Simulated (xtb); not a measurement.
FK, charge -1, quartet, at the geometry of the source list (GFN-xTB shapes and energies of metal compounds can be far from the true ones) (a state made from the parent by changing its charge; the quartet is a highly excited state with a hole in the F 2p shell, run here with fractional occupations; the ground state is a doublet).

Here is a job for xtb.
```
$ xtb mol.xyz --gfn 0 --chrg -1 --uhf 3 --json

# file mol.xyz
2

K     -0.53980000    -0.44520000    -0.72920000
F      0.53980000     0.44520000     0.72920000
```

**Question.** Predict the total energy from GFN0-xTB (xtb).

**Answer.** -4.9607 Eh

**Question.** Predict the partial charges in atom order from GFN0-xTB, which takes them from a charge-equilibration model that sees the geometry and total charge but not the spin state.

**Answer.** K1 -0.17, F2 -0.83
